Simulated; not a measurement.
Program: an electronic-structure code.

input.yaml

```yaml
crystal:
  lattice:
    - [9.864, 0.0, 0.0]
    - [-4.932, 8.542475, 0.0]
    - [0.0, 0.0, 13.0]
  atoms:
    - { symbol: C, position: [0.00108201, 0.00346031, 0.0519948] }
    - { symbol: C, position: [0.16228638, 0.08920258, 0.05582444] }
    - { symbol: C, position: [-0.00894954, 0.25328953, 0.0467631] }
    - { symbol: C, position: [0.1658328, 0.34425716, 0.04095676] }
    - { symbol: C, position: [0.00011492, 0.50421958, 0.0521869] }
    - { symbol: C, position: [0.16570322, 0.5859153, 0.06056231] }
    - { symbol: C, position: [-0.00948773, 0.74595579, 0.04746512] }
    - { symbol: C, position: [0.16061485, 0.83367523, 0.05364791] }
    - { symbol: C, position: [0.25090587, 0.00552554, 0.05416852] }
    - { symbol: C, position: [0.41084939, 0.08924178, 0.04935893] }
    - { symbol: C, position: [0.24804001, 0.25506678, 0.04683196] }
    - { symbol: C, position: [0.40682541, 0.34226412, 0.0539645] }
    - { symbol: C, position: [0.25764361, 0.50638079, 0.05312259] }
    - { symbol: C, position: [0.41741691, 0.58984082, 0.06077392] }
    - { symbol: C, position: [0.25043454, 0.75500708, 0.05681963] }
    - { symbol: C, position: [0.4084894, 0.84148116, 0.04363222] }
    - { symbol: C, position: [0.49472523, 0.00425114, 0.0409553] }
    - { symbol: C, position: [0.66552407, 0.07474762, 0.05459702] }
    - { symbol: C, position: [0.4843317, 0.25808319, 0.04609208] }
    - { symbol: C, position: [0.64966199, 0.32791225, 0.05451981] }
    - { symbol: C, position: [0.50328557, 0.50971906, 0.05040363] }
    - { symbol: C, position: [0.66932375, 0.58081017, 0.05304672] }
    - { symbol: C, position: [0.49509718, 0.75493246, 0.04065312] }
    - { symbol: C, position: [0.66903969, 0.83121025, 0.04239051] }
    - { symbol: C, position: [0.75374458, -0.00130124, 0.05026396] }
    - { symbol: C, position: [0.91406553, 0.07797572, 0.05804998] }
    - { symbol: C, position: [0.74059869, 0.24864455, 0.05987143] }
    - { symbol: C, position: [0.91096045, 0.34246533, 0.05460126] }
    - { symbol: C, position: [0.7517632, 0.49572186, 0.05084406] }
    - { symbol: C, position: [0.91589403, 0.5798855, 0.04827741] }
    - { symbol: C, position: [0.75141111, 0.75065395, 0.04912255] }
    - { symbol: C, position: [0.91685113, 0.83851546, 0.05625227] }
    - { symbol: Mg, position: [0.59045184, 0.60144637, 0.6921819] }
basis:
  ecutwfc: 420.0
kpoints:
  mp_grid: { grid: [1, 1, 1] }
hamiltonian:
  xc: pbesol
scf:
  occupations: { method: fermi_dirac, width: 0.05 }
  lower_state_search: "off"
  max_iter: 60
md:
  timestep: 1
  n_steps: 25
  ensemble: nvt_langevin
  initial_velocities: maxwell_boltzmann
  seed: 889640
```

Launched with:

```bash
$ dft run input.yaml --threads 2 --pin off --max-ram 5120MiB --backend cpu --events-out ev --progress --plain --runs-dir out
```

Q: Does this input run?

A: The program refused the input.

```
Error: invalid value for `md.temperature`: is required — the nvt_* ensembles, npt_langevin and the maxwell_boltzmann velocity draw need a target temperature in K
```

Time and hardware: the PBEsol dynamics run behind this (33 atoms in its input) lasted 0.02 s of wall time on 2 threads of AMD EPYC 9R45 (Zen 5). The host was shared with other jobs. The program was a development build.
